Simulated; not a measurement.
BH₉Si₃, SMILES `B[SiH]([SiH3])[SiH3]`. Charge 0, multiplicity 1.

```xyz
13

B    -2.055    0.624    0.276
Si   -0.507   -0.598    0.018
Si    0.620    0.028   -1.941
Si    1.038   -0.209    1.739
H    -1.852    1.803    0.327
H    -3.182    0.243    0.382
H    -0.833   -2.052   -0.038
H     1.040    1.450   -1.826
H    -0.247   -0.118   -3.141
H     1.829   -0.818   -2.126
H     0.455   -0.505    3.076
H     2.240   -1.065    1.548
H     1.454    1.219    1.706
```

**Question.** What are the harmonic wavenumbers in cm⁻¹ at PBE0-D4/def2-TZVP (finite differences of forces, unscaled)? (An estimate is asked.)

**Answer.** Computed: 49, 80, 87, 99, 129, 193, 385, 433, 445, 457, 491, 556, 604, 665, 698, 772, 850, 885, 906, 933, 938, 939, 943, 1163, 2194, 2210, 2213, 2222, 2223, 2224, 2228, 2584, 2674.

**Question.** Is this a minimum?

**Answer.** Yes, all 33 modes are real.

**Question.** Give the ideal-gas thermochemistry at 298.15 K and 1 bar (rigid rotor, harmonic oscillator; point group Cs, symmetry number 1).

**Answer.** Zero-point energy 206.2 kJ/mol; H(298) − E = 233.9 kJ/mol; entropy 400.9 J/(mol·K), of which translation 166.8, rotation 116.4, vibration 117.6; G(298) − E = 114.4 kJ/mol. Modes under 100 cm⁻¹ are hindered rotations or soft bends, so the harmonic entropy is rough.

Wall-clock times of runs on this molecule (13 atoms): PBE0-D4/def2-TZVP relaxation, 42 s; PBE0-D4/def2-TZVP vibrational analysis, 3 min. They ran on 4 threads of Arm Neoverse V2. The hosts were shared with other jobs. The program was a development build.
